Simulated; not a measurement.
The numbers below are computed, except where a source is named.
Task: The mean radii <r> (bohr) of the occupied orbitals of an atom or ion are listed with their occupations. Code: a radial shooting solver on a logarithmic mesh with Libxc functionals. Model: scalar-relativistic Kohn-Sham, BLYP, spin-polarised, spherical densities, point nucleus.

| orbital | occ. | <r> |
|---|---|---|
| 1s down | 1 | 0.01025 |
| 1s up | 1 | 0.01025 |
| 2s up | 1 | 0.04311 |
| 2s down | 1 | 0.04311 |
| 2p up | 3 | 0.04307 |
| 2p down | 3 | 0.04307 |
| 3s up | 1 | 0.1124 |
| 3s down | 1 | 0.1124 |
| 3p up | 3 | 0.1216 |
| 3p down | 3 | 0.1216 |
| 3d up | 5 | 0.1120 |
| 3d down | 5 | 0.1120 |
| 4s up | 1 | 0.2401 |
| 4s down | 1 | 0.2401 |
| 4p up | 3 | 0.2683 |
| 4p down | 3 | 0.2683 |
| 4d up | 5 | 0.2771 |
| 4d down | 5 | 0.2771 |
| 4f up | 7 | 0.2640 |
| 4f down | 7 | 0.2640 |
| 5s up | 1 | 0.4768 |
| 5s down | 1 | 0.4769 |
| 5p up | 3 | 0.5509 |
| 5p down | 3 | 0.5509 |
| 5d up | 5 | 0.6252 |
| 5d down | 5 | 0.6250 |
| 6s up | 1 | 0.9949 |
| 6s down | 1 | 0.9915 |
| 6p up | 3 | 1.251 |
| 5f up | 7 | 0.7758 |
| 5f down | 7 | 0.7728 |
| 6p down | 3 | 1.246 |
| 6d up | 4 | 1.786 |
| 7s up | 1 | 2.370 |
| 7s down | 1 | 2.414 |
| 6d down | 1 | 1.805 |

Name the element and its charge.

Result: Z = 109, meitnerium, charge +2: Mt2+ in [Rn] 5f14 7s2 6d(up 4, down 1). The 1s radius gives Z: for a bare nucleus <r> = (2 gamma + 1)/(2Z) with gamma = sqrt(1 - (Z/c)^2), 0.01015 bohr for Z = 109, and screening makes it slightly larger (0.01025 here). The occupations add up to 107, and the charge is Z minus that.

Run time: the calculation behind this took 0.56 s of wall time on one thread (processor not recorded).
